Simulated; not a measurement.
Species: Ru3.75+. Configuration: [Kr] 4d(up 4.25, down 0) (fractional occupations, a model configuration). Calculated with a radial shooting solver on a logarithmic mesh with Libxc functionals: scalar-relativistic Kohn-Sham, r2SCAN, spin-polarised, spherical densities, finite nucleus; meta-GGA in the generalised Kohn-Sham scheme; Fermi nuclear charge, rms radius 4.4809 fm.

Radial electron density D(r) = 4 pi r^2 rho(r):

```
   r/bohr * D(r) (the largest magnitude, 69.9, reaches the edge; | marks zero)
 0.004274 |        *
 0.005566 |            *
 0.007247 |                  *
 0.009437 |                         *
  0.01229 |                                *
    0.016 |                                       *
  0.02083 |                                           *
  0.02713 |                                          *
  0.03533 |                                       *
    0.046 |                                     *
   0.0599 |                                       *
  0.07799 |                                                *
   0.1016 |                                                      *
   0.1322 |                                                 *
   0.1722 |                                     *
   0.2242 |                                   *
    0.292 |                                         *
   0.3802 |                                      *
    0.495 |                      *
   0.6446 |           *
   0.8394 |          *
    1.093 |         *
    1.423 |     *
    1.853 | *
    2.413 *
    3.142 *
    4.091 *
```

D(r) has 4 maxima, at r = 0.0235, 0.104, 0.319, 0.931 bohr, and minima at 0.0467, 0.205, 0.750 bohr, inside which lie 2.02, 11.08, 29.11 electrons.

The run behind this took 0.23 s (wall time) on one thread (processor not recorded).
